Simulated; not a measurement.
Results at the PBE0-D4/def2-TZVP geometry: HOMO energy (B3LYP/def2-TZVPP) -8.31 eV; HOMO energy (ωB97M-V/def2-TZVPP) -10.98 eV; HOMO–LUMO gap (PBE/def2-TZVPP) 6.46 eV.

Each molecule was computed in one conformer, which needn't be the lowest.

Problem. Which molecule gave them?
A. `CO[SiH](O)[SiH2]O`
B. `O[Si](O)(F)N[SiH2]F`
C. `C[Si@H](N)[Si@@H](N)F`
D. `C[SiH](O)O[SiH](O)O`

Solution. B. The others give `CO[SiH](O)[SiH2]O`: -7.20, -9.52, 4.75; `C[Si@H](N)[Si@@H](N)F`: -6.97, -9.35, 4.98; `C[SiH](O)O[SiH](O)O`: -7.98, -10.48, 6.47.

B3LYP here is the variant with VWN-RPA as its local correlation; programs differ in this.

Wall times of runs on species here: PBE0-D4/def2-TZVP relaxation (4 runs), 24 s to 2.4 min each. They ran on one NVIDIA H100 GPU, with 2 threads of AMD EPYC 7R13. Shared hosts and GPUs; development build.
